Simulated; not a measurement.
Input (RI-MP2/def2-QZVPPD):
A basis named .json is the Basis Set Exchange file of that set.

Input:
```yaml
crystal:
  periodic: [false, false, false]
  atoms:
    - {symbol: Au, position_ang: [-0.00000000, -0.00000000, -1.27682546]}
    - {symbol: Au, position_ang: [0.00000000, 0.00000000, 1.27682546]}
basis:
  gaussian:
    orbitals: def2-QZVPPD.json
    fitting: {mean_field: def2-universal-jkfit, correlation: def2-QZVPPD-RIFIT.json}
total_charge: -1
magnetization: {spin_polarized: true, initial_magnetization: 1}
correlation: {method: mp2, electrons: outside_noble_gas}
```

Output:

```
Functional definition: HF
integrals: 0.14 GiB planned
494 factors; integrals over basis functions are off by at most 3.6e-1 eV
504 factors; integrals over basis functions are off by at most 3.6e-1 eV
mean field: 0.50 GiB planned
mean field evaluation 1: about -7336.7034 eV, gradient 6.2e0 eV
mean field evaluation 2: about -7337.0326 eV, gradient 4.0e0 eV
mean field evaluation 4: about -7337.1886 eV, gradient 7.4e-1 eV
mean field evaluation 8: about -7337.2177 eV, gradient 1.4e-6 eV
mean field -7337.21769260 eV, -269.6377768582 hartree, gradient 9.0e-7 eV, S^2 0.870752; 0 other end points of the search recorded, 0 dependent functions left out
8 core orbitals not correlated
reference -7337.21769260 eV, -269.6377768582 hartree; 12, 11 occupied and 156, 157 virtual orbitals, 504 factors
second order -23.93114286 eV of doubles, -0.00000000 eV of singles
Total energy: -7361.14883546 eV, -270.5172301372 hartree
```

This state (charge -1, doublet) is run at the relaxed geometry of the species with charge 0 and multiplicity 1.

The determinant is spin-contaminated: <S^2> is 0.87 against 0.75 for a pure state.
